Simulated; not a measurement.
All-electron atom: Fl in [Rn] 5f14 6d10 7s2 7p2 (a chosen configuration; the ground configuration is not known).

All-electron calculation, Dirac Kohn-Sham, B86b exchange with PBE correlation, spin-unpolarised, spherical densities, point nucleus; open shells fill j = l - 1/2 first. Program: a radial shooting solver on a logarithmic mesh with Libxc functionals.

Energy parts (Ry):
total: -99928.8463
kinetic: 150550.9157
electron-nucleus: -284291.8599
Hartree: 35285.9582
exchange-correlation: -1473.8603

Orbitals (lengths in bohr, moments of r in powers of bohr; r(90%) holds 90 % of the orbital's charge):
| orbital | occ. | eigenvalue (Ry) | <r^4> | <r^2> | r(90%) | <1/r> | small-component weight |
|---|---|---|---|---|---|---|---|
| 1s1/2 | 2 | -14919.37 | 5.370e-08 | 0.0001293 | 0.0180 | 203.5 | 2.20e-01 |
| 2s1/2 | 2 | -3060.472 | 6.358e-06 | 0.001835 | 0.0626 | 54.78 | 5.45e-02 |
| 2p1/2 | 2 | -2963.049 | 3.331e-06 | 0.001181 | 0.0527 | 54.24 | 5.46e-02 |
| 2p3/2 | 4 | -2073.026 | 0.00001082 | 0.002336 | 0.0713 | 29.37 | 4.03e-02 |
| 3s1/2 | 2 | -822.4968 | 0.0002322 | 0.01225 | 0.153 | 18.86 | 1.91e-02 |
| 3p1/2 | 2 | -780.0347 | 0.0001888 | 0.01074 | 0.146 | 18.62 | 1.90e-02 |
| 3p3/2 | 4 | -563.9240 | 0.0004407 | 0.01675 | 0.180 | 12.00 | 1.48e-02 |
| 3d3/2 | 4 | -506.1263 | 0.0002638 | 0.01223 | 0.159 | 11.90 | 1.47e-02 |
| 3d5/2 | 6 | -470.4480 | 0.0003249 | 0.01373 | 0.167 | 10.98 | 1.38e-02 |
| 4s1/2 | 2 | -236.9147 | 0.004368 | 0.05521 | 0.317 | 7.927 | 7.46e-03 |
| 4p1/2 | 2 | -217.0409 | 0.004238 | 0.05375 | 0.315 | 7.762 | 7.34e-03 |
| 4p3/2 | 4 | -155.1046 | 0.008747 | 0.07783 | 0.377 | 5.522 | 5.71e-03 |
| 4d3/2 | 4 | -126.8821 | 0.008224 | 0.07362 | 0.373 | 5.354 | 5.47e-03 |
| 4d5/2 | 6 | -117.1859 | 0.009738 | 0.08033 | 0.389 | 5.026 | 5.15e-03 |
| 4f5/2 | 6 | -80.20280 | 0.007850 | 0.06835 | 0.370 | 4.815 | 4.79e-03 |
| 4f7/2 | 8 | -77.33397 | 0.008489 | 0.07128 | 0.377 | 4.693 | 4.66e-03 |
| 5s1/2 | 2 | -62.50403 | 0.06260 | 0.2125 | 0.613 | 3.640 | 2.85e-03 |
| 5p1/2 | 2 | -53.76141 | 0.06870 | 0.2210 | 0.628 | 3.505 | 2.73e-03 |
| 5p3/2 | 4 | -35.81957 | 0.1400 | 0.3158 | 0.750 | 2.641 | 2.06e-03 |
| 5d3/2 | 4 | -23.86496 | 0.1821 | 0.3535 | 0.804 | 2.441 | 1.82e-03 |
| 5d5/2 | 6 | -21.38404 | 0.2172 | 0.3859 | 0.840 | 2.305 | 1.69e-03 |
| 6s1/2 | 2 | -11.78368 | 1.041 | 0.8640 | 1.24 | 1.626 | 8.77e-04 |
| 6p1/2 | 2 | -8.60887 | 1.383 | 0.9854 | 1.33 | 1.503 | 7.71e-04 |
| 5f5/2 | 6 | -7.20869 | 0.4358 | 0.5156 | 1.000 | 1.948 | 1.26e-03 |
| 5f7/2 | 8 | -6.66795 | 0.4805 | 0.5404 | 1.02 | 1.897 | 1.21e-03 |
| 6p3/2 | 4 | -4.71150 | 3.387 | 1.528 | 1.66 | 1.131 | 5.08e-04 |
| 6d3/2 | 4 | -1.24346 | 11.20 | 2.586 | 2.23 | 0.8706 | 3.07e-04 |
| 7s1/2 | 2 | -0.99071 | 46.01 | 5.445 | 3.20 | 0.5928 | 1.41e-04 |
| 6d5/2 | 6 | -0.93161 | 16.02 | 3.041 | 2.44 | 0.8019 | 2.63e-04 |
| 7p1/2 | 2 | -0.36205 | 149.4 | 9.208 | 4.28 | 0.4590 | 8.16e-05 |
| 7p3/2 | 0 | -0.10108 | 1084 | 23.47 | 7.01 | 0.2879 | 2.91e-05 |

The highest occupied level is 7p1/2 at -4.926 eV. The density falls to 0.001 e/bohr^3 at r = 4.45 bohr.

Run on one thread of a shared host, so times are rough (Arm Neoverse V2): 0.23 s of CPU time, 0.23 s wall, 15 iterations on 2728 mesh points.
